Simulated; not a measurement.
Seven cases of atomisation energy with Al to Br (electronic energies, kcal/mol); geometries: B3LYP-D3(BJ)/def2-TZVP. The cases were drawn at random from those of this class that have a high level and all functionals, leaving out states under which another spin lies or may lie. Left out are anions, K, Ca, elements past Kr, ionisation of Li, Na and Mg, pi-pi* triplets of linear molecules and other triplets made from a closed-shell parent. Runs that doubt their state, and full CI more than 15 mEh from coupled cluster, are set aside; a case stays where another high level and all functionals remain. AFQMC serves as high level only in triple zeta or larger, with a steady walk, a bar under 0.8 kcal/mol and agreement with other high levels or trials where they ran; where none ran, an unstable determinant or (outside 3d species) a high T1 diagnostic also bars it, so strongly correlated cases are thinned. No case was kept or dropped by the size of a functional's miss. High levels with a bar over 0.5 kcal/mol are left out too, and the seventh case lies inside the range of the six. Affinities count positive where energy is released, gaps as the second state minus the first. B3LYP is by the program in def2-TZVPD. High levels: P = CCSD(T)/CBS(cc-pV(T+d)Z,cc-pV(Q+d)Z) + [CCSDT(Q) - CCSD(T)]/cc-pV(D+d)Z + core + X2C; Q = CCSD(T)/CBS(cc-pVTZ,cc-pVQZ) + [CCSDT(Q) - CCSD(T)]/cc-pVDZ. Radicals and triplets start from unrestricted determinants; spin-orbit coupling is neglected. Correlated methods leave the cores frozen (noble-gas shells, and filled d and f shells in the p block). Rows without X2C or -DK are non-relativistic. CBS(X,Y): correlation extrapolated as X^-3, Hartree-Fock from the larger set. A bracket is a step between two methods taken in the basis named. Functionals run without relativity, which enters their misses. 'core' is core correlation in cc-pwCVTZ (1s frozen past Ne), 'X2C' scalar relativity in cc-pVTZ-DK, both at CCSD(T). For partners of very few electrons the exact lower level stands in for a higher one. The restricted determinant of C3H2Cl2 (ClC=C=CCl, singlet) is unstable towards broken spin symmetry in at least one set run.

```
case                                                     B3LYP  level  high level
-------------------------------------------------------  -----  -----  ----------
SiNH3F (SMILES [SiH](N)F, doublet)                       479.7      P       482.8
AlOFH4 (SMILES O.[F][AlH2])                              531.5      P       544.1
AlSiH4F (SMILES [F][AlH][SiH3])                          490.7      P       499.3
C3H2Cl2 (1,3-dichloropropa-1,2-diene, SMILES ClC=C=CCl)  650.1      P       657.8
BSiH4F (SMILES [SiH3]BF)                                 545.6      P       548.4
H2GeOF (SMILES [F][GeH2][O], doublet)                    334.8      Q       343.4
H3SiO2 (SMILES [O][SiH2]O, doublet)                      477.2      P    withheld
```

**Question.** Fit a straight line from B3LYP to the high level over the first six rows by least squares, predict the seventh, and compare with the calculation.

**Answer.** Means: B3LYP 505.40, high level 512.63. Sxx = 53216.3, Sxy = 53098.6, slope 0.9978, intercept +8.35 kcal/mol; residual standard deviation 4.2 kcal/mol. Seventh row: 0.9978·(477.2) +8.35 = 484.5 kcal/mol. The calculation gave 483.2 kcal/mol: the line differs from it by +1.3, B3LYP itself by -6.0.
